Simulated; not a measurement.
Calculated with an electronic-structure code (gas phase, PBE0-D4/def2-TZVP geometries, no zero-point term in ΔE). CCSD(T)/CBS adds triple-zeta CCSD(T) − MP2 to the extrapolated MP2 energy (def2 sets, frozen cores). Functionals use def2-TZVPP. Scalar relativity is left out up to krypton. Each species was taken in one conformer, which may not be the lowest.

Consider the ligand exchange at a B–C bond: `BC1=C(S)C1` + `C[NH][ZnH]` → `B[N](C)[ZnH]` + `SC1=CC1`.

```json
{"level": "PBE0-D4", "ΔE (kJ/mol)": "-97.8"}
{"level": "CCSD/def2-TZVPP", "ΔE (kJ/mol)": "-109.8"}
{"level": "MP2/def2-QZVPP", "ΔE (kJ/mol)": "-104.6"}
{"level": "HF/CBS(def2)", "ΔE (kJ/mol)": "-99.8"}
```

Problem. What does CCSD(T)/CBS give? (Best estimate.)

Solution. The calculation gave: -106.7 kJ/mol. The listed levels differ from it by 8.9, -3.1, 2.1, 6.9 kJ/mol.

Largest T1 diagnostic among the species: 0.016.

In def2-TZVPP, CCSD(T) changes the Hartree–Fock value by −10.0 kJ/mol (the triples alone add −0.2 kJ/mol) and MP2 by −6.6 kJ/mol. From PBE to PBE0 (25 % exact exchange), in def2-TZVPP and without D4, ΔE moves by −5.5 kJ/mol.

Wall-clock times of runs on species here (8 to 10 atoms): PBE0-D4/def2-TZVPP single point (4 runs), 1.6 to 4.9 s each on 2 to 4 threads; CCSD(T)/def2-TZVPP single point (2 runs), 47 s to 9.6 min each on 2 threads. They ran on various AMD EPYC, Arm Neoverse and Intel Xeon processors. The hosts were shared, so the times are rough. The program was a development build.
